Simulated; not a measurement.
Species: Cf5+. Configuration: [Rn] 5f7 (the NIST ground configuration).

Method: non-relativistic Kohn-Sham, PBE, spin-polarised, spherical densities, point nucleus; open shells are filled with parallel spins first (spin-orbit coupling, left out, can overturn this in heavy ions); relativity is left out, which matters for an element this heavy; computed with a radial shooting solver on a logarithmic mesh with Libxc functionals.

Energy parts (hartree):
| part | energy |
|---|---|
| total | -29816.3313 |
| kinetic | 29810.8511 |
| electron-nucleus | -70522.6810 |
| Hartree | 11376.3914 |
| exchange-correlation | -480.8929 |

Orbitals (lengths in bohr, moments of r in powers of bohr):
orbital	occ.	eigenvalue (hartree)	<r>
1s down	1	-4211.963	0.01542
1s up	1	-4211.963	0.01542
2s up	1	-741.9491	0.06440
2s down	1	-741.9449	0.06440
2p up	3	-719.4777	0.05426
2p down	3	-719.4754	0.05426
3s up	1	-192.6688	0.1595
3s down	1	-192.6141	0.1595
3p up	3	-181.5220	0.1510
3p down	3	-181.4717	0.1510
3d up	5	-160.6924	0.1305
3d down	5	-160.6553	0.1305
4s up	1	-51.94441	0.3365
4s down	1	-51.92430	0.3365
4p up	3	-46.68175	0.3349
4p down	3	-46.66017	0.3348
4d up	5	-36.83887	0.3287
4d down	5	-36.81272	0.3286
4f up	7	-23.11373	0.3109
4f down	7	-23.07190	0.3108
5s up	1	-13.27022	0.6810
5s down	1	-13.09539	0.6793
5p up	3	-11.14130	0.7050
5p down	3	-10.96066	0.7033
5d up	5	-7.36303	0.7674
5d down	5	-7.17293	0.7661
6s up	1	-3.51502	1.445
6s down	1	-3.41119	1.467
5f up	7	-2.86835	0.9774
6p up	3	-2.85171	1.573
6p down	3	-2.76831	1.601
5f down	0	-2.68463	0.9911

The highest occupied level is 6p down at -75.330 eV. The spin density at the nucleus is -0.319 e/bohr^3 (1s 0.006, 2s -0.613, 3s -1.379, 4s -0.008, 5s -4.848, 6s 6.522). Summed over all electrons, <r^2> = 44.62 bohr^2, which gives a Langevin (diamagnetic) susceptibility term of -35.3 x 10^-6 cm^3/mol. Spin moment in Bohr magnetons: 7. The density falls to 0.001 e/bohr^3 at r = 3.18 bohr. Virial ratio -V/T = 2.00018. For comparison, the ionisation energy in NIST's Atomic Spectra Database is 75 eV (theoretical). In exact Kohn-Sham theory the highest level is minus the ionisation energy, but local and semilocal functionals leave it too shallow, through self-interaction and a potential that decays too fast; potentials with the right tail come closer.

The calculation behind this needed 0.29 s on one thread (processor not recorded).
